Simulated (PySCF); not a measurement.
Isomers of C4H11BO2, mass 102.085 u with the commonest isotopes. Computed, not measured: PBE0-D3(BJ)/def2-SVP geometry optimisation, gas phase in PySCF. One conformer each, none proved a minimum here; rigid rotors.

Question: Order these by rotational constant C, largest first.
A. `[CH3:1][B:2]([OH:3])[O:4][CH:5]([CH3:6])[CH3:7]` with C1–B2–O3–H 1°, C1–B2–O4–C5 -179°, B2–O4–C5–C6 152°
B. `[CH3:1][C:2]([CH3:3])([CH3:4])[B:5]([OH:6])[OH:7]` with C2–B5–O6–H 0°, C2–B5–O7–H 180°
C. `[CH3:1][O:2][BH:3][O:4][CH:5]([CH3:6])[CH3:7]` with C1–O2–B3–O4 -179°, O2–B3–O4–C5 0°, B3–O4–C5–C6 63°
D. `[CH3:1][CH2:2][B:3]([O:4][CH3:5])[O:6][CH3:7]` with C1–C2–B3–O4 179°, C2–B3–O4–C5 0°, C2–B3–O6–C7 -179°

Answer: B (1797 MHz), C (1553 MHz), A (1367 MHz), D (1267 MHz).

Question: Order these by rotational constant A, smallest first.
A. `[CH3:1][CH2:2][B:3]([O:4][CH3:5])[O:6][CH3:7]` with C1–C2–B3–O4 179°, C2–B3–O4–C5 0°, C2–B3–O6–C7 -179° (ethyldimethoxyborane)
B. `[CH3:1][C:2]([CH3:3])([CH3:4])[B:5]([OH:6])[OH:7]` with C2–B5–O6–H 0°, C2–B5–O7–H 180°
C. `[CH3:1][B:2]([OH:3])[O:4][CH:5]([CH3:6])[CH3:7]` with C1–B2–O3–H 1°, C1–B2–O4–C5 -179°, B2–O4–C5–C6 152°
D. `[CH3:1][O:2][BH:3][O:4][CH:5]([CH3:6])[CH3:7]` with C1–O2–B3–O4 -179°, O2–B3–O4–C5 0°, B3–O4–C5–C6 63°

Answer: A (2622 MHz), B (3177 MHz), D (4284 MHz), C (4453 MHz).

Question: Order these by radius of gyration √(Σ m r²/M), smallest first.
A. `[CH3:1][O:2][BH:3][O:4][CH:5]([CH3:6])[CH3:7]` with C1–O2–B3–O4 -179°, O2–B3–O4–C5 0°, B3–O4–C5–C6 63°
B. `[CH3:1][CH2:2][B:3]([O:4][CH3:5])[O:6][CH3:7]` with C1–C2–B3–O4 179°, C2–B3–O4–C5 0°, C2–B3–O6–C7 -179° (ethyldimethoxyborane)
C. `[CH3:1][C:2]([CH3:3])([CH3:4])[B:5]([OH:6])[OH:7]` with C2–B5–O6–H 0°, C2–B5–O7–H 180°

Answer: C (1.816 Å), A (1.934 Å), B (1.992 Å).

```tsv
SMILES	point group	Ia (u·Å²)	Ib (u·Å²)	Ic (u·Å²)	κ	μa (D)	μb (D)	μc (D)
COBOC(C)C	near Cs	117.97	320.29	325.37	-0.98	0.61	1.44	0.11
CCB(OC)OC	–	192.78	218.71	398.88	0.54	1.15	0.89	0.02
CB(O)OC(C)C	C1	113.48	321.50	369.66	-0.87	0.86	0.89	0.46
CC(C)(C)B(O)O	near Cs	159.07	232.90	281.30	-0.46	0.05	1.24	0.01
```

Timing: 4 timed runs behind this (PBE0-D3(BJ)/def2-SVP geometry optimisation; inputs of 18 atoms) took 64 s to 2.2 min of wall time each, on one thread of various Arm Neoverse processors (where recorded). Some hosts were shared, so the times are rough.
